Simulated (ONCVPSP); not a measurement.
## PBE ONCV dataset for palladium (Pd), scalar-relativistic all-electron reference.

```
Element                 : palladium
Generator               : ONCVPSP 4.0.1
Type                    : optimised norm-conserving Vanderbilt (ONCV)
Functional              : PBE
Relativity              : scalar-relativistic
Frozen core             : [Ar] 3d10
Valence charge          : 18
Reference configuration : 4s2 4p6 4d10
Partial waves           : 4s: rc 1.15 bohr, ncon 4, nbas 6, qcut 12.1 1/bohr, 2 projectors, debl 0.4 Ha; 4p: rc 1.05 bohr, ncon 4, nbas 7, qcut 9.1 1/bohr, 2 projectors, debl 2.9 Ha; 4d: rc 1.90 bohr, ncon 5, nbas 9, qcut 7.3 1/bohr, 2 projectors, debl 2.5 Ha
Local potential         : polynomial inside 1.00 bohr (lpopt 5, dvloc0 6 Ha)
Core correction         : Teter function, fcfact 5, rcfact 1.7
```

(1) Does the generator finish with these settings?

Answers

(1) No. ONCVPSP 4.0.1 stopped with "test_data: must have ncon+3 <= nbas <= ncon+5, l= 0": the input breaks a rule of the program on the basis size: nbas must lie between ncon + 3 and ncon + 5.

Time and hardware: the ONCVPSP run behind this lasted 0.01 s of wall time on one thread (processor not recorded).
